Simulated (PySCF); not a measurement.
# Computed properties of C₅H₇F, SMILES C/C=C/C=C\F

C5H7F, SMILES C/C=C/C=C\F. The structure is a stationary point at B3LYP-D3(BJ)/def2-SVP. The structure was generated by enumeration; whether it is a known compound was not checked. The values are those of a single conformer. All values are computed for the isolated molecule unless a solvent is named; none is compared with measurement here.

**Structure.** The optimised structure has Cs symmetry. All 33 harmonic modes at B3LYP-D3(BJ)/def2-SVP (PySCF) are real, so it is a minimum. With heavy atoms numbered as in [CH3:1]/[CH:2]=[CH:3]/[CH:4]=[CH:5]\[F:6], the shortest bond between them is C4–C5 at 1.339 Å and the longest C1–C2 at 1.496 Å.

**Vibrations.** The strongest infrared lines (harmonic, unscaled, degenerate partners summed) lie at 1035 cm⁻¹ (95 km/mol, C 50 %, H 26 %, F 24 %), 1701 cm⁻¹ (54 km/mol, C 92 %), 1246 cm⁻¹ (52 km/mol, H 70 %, C 21 %, F 8 %). The softest mode is at 121 cm⁻¹ and the zero-point energy is 66.4 kcal/mol.

**Electronic structure.** M06-2X/def2-TZVP (PySCF) places the frontier levels at -7.54 and 0.19 eV, a gap of 7.73 eV, and gives a dipole moment of 1.51 D and a mean polarisability of 67.2 bohr³. PBE/def2-TZVP (PySCF) at the same geometry gives -5.37 and -1.57 eV, so its gap is 3.93 eV narrower. An orbital gap is neither the optical nor the fundamental gap.

**Excitations.** TDA-ωB97X/def2-SVPD (PySCF) has S1 at 6.24 eV (199 nm, f = 1.122, bright); the most intense of the 10 singlets computed lies at 6.24 eV (f = 1.12). T1 (TDA) is at 3.19 eV, 3.05 eV under S1. TDA-PBE/def2-SVPD (PySCF) puts S1 at 5.69 eV, but this is a different, nearly dark state (A″, f = 0.002); its bright A′ state, the counterpart of the S1 above, lies at 5.83 eV (f = 0.87). No vertical singlet excitation falls in the visible range (under 3.1 eV).

**NMR.** GIAO shifts at PBE0/pcSseg-1 (PySCF) (non-relativistic, atoms alike by connectivity averaged): ¹³C from 24.1 to 157.8 ppm against TMS; ¹H from 2.2 to 6.9 ppm against TMS; ¹⁹F at -127.1 ppm against CFCl3.
